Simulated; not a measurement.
Trial structure: InI2, start shape: bent 90.

```xyz
3

In     0.0000     0.0000    -1.3482
I      2.0224     0.0000     0.6741
I     -2.0224     0.0000     0.6741
```
Charge 0, spin multiplicity 2.

The numbers are results of PBE-D3(BJ)/def2-TZVP with def2 ECPs, unrestricted as run, not measurements.

After 6 energy evaluations the energy has fallen by 7.49 kcal/mol and the intended bonds are there, in a shape that is bent, 124°. The end point (C2v): minimum.

Final geometry:
```xyz
3

In     0.0000     0.0000    -0.8596
I      2.4318     0.0000     0.4298
I     -2.4318     0.0000     0.4298
```

At the end point <S²> = 0.75. Spin–orbit coupling is left out, which matters for heavy atoms. Bonds are judged by distance (1.2 times the sum of covalent radii, 1.32 for bridging hydrogen, 1.5 where pieces are held stiffly; atoms across a flat four-ring of two O, N, S or halogen bridges, and doubly bridged s-block atoms, are not joined).
